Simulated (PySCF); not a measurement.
# CH₆NSi, SMILES `C[N+][SiH3]` (charge 1, multiplicity 3)

Level of theory: B3LYP-D3(BJ)/def2-TZVP run with PySCF 2.14.0.

```
Property                                         Value
-----------------------------  -----------------------
highest occupied spin orbital                -14.45 eV
total energy                              -385.6683 Ha
cost                           roughly 90 core-seconds
```

Bonded distances (Å): C1–N2 1.371, C1–H4 1.104, C1–H5 1.104, C1–H6 1.104, N2–Si3 1.802, Si3–H7 1.473, Si3–H8 1.473, Si3–H9 1.473. Bond angles (°): N2–C1–H4 110.2, N2–C1–H5 110.2, N2–C1–H6 110.2, H4–C1–H5 108.7, H4–C1–H6 108.7, H5–C1–H6 108.7, C1–N2–Si3 180.0, N2–Si3–H7 102.3, N2–Si3–H8 102.3, N2–Si3–H9 102.3, H7–Si3–H8 115.6, H7–Si3–H9 115.6, H8–Si3–H9 115.6.
Charge +1, spin multiplicity 3.
